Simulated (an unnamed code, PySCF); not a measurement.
Reaction 4 R1 + R2 → 2 P1 + 2 P2 + P3, each structure at its B3LYP-D3(BJ)/def2-TZVP stationary point, reached from a drawn start (curvature not checked).
P1: CH4 (SMILES C), charge 0, multiplicity 1.
R1: H2 (SMILES [H][H]), charge 0, multiplicity 1.
P2: HCl (SMILES Cl), charge 0, multiplicity 1.
P3: SiH4 (SMILES [SiH4]), charge 0, multiplicity 1.
R2: C2H6Cl2Si (SMILES C[Si](C)(Cl)Cl), charge 0, multiplicity 1.

P less R. No zero-point or thermal terms.

Frozen-core correlation throughout. CBS(a, b) extrapolates the correlation energy as X⁻³ and adds the Hartree–Fock energy of set b.

Run with the unnamed code (Gaussian orbitals); PySCF for the D3/D4 terms. Each number belongs to the level named beside it.

The comparison value is 1.313 eV (MP2/CBS(cc-pV(T+d)Z, cc-pV(Q+d)Z) + ΔCCSD(T)/cc-pV(T+d)Z). It is a level with limits of its own, not the exact answer.

Question: Order these levels by how close they come to the comparison value for the reaction energy, closest first: PBE0-D4/def2-TZVPP, B3LYP-D3(BJ)/def2-TZVPP, BLYP/def2-TZVPP, BLYP-D4/def2-TZVPP, revPBE-D3(BJ)/def2-TZVPP. Give each level's value less the comparison value.

Answer: BLYP-D4/def2-TZVPP (0.001 eV), PBE0-D4/def2-TZVPP (-0.037 eV), B3LYP-D3(BJ)/def2-TZVPP (-0.080 eV), revPBE-D3(BJ)/def2-TZVPP (0.128 eV), BLYP/def2-TZVPP (-0.436 eV)

The unnamed code is a first-principles code.
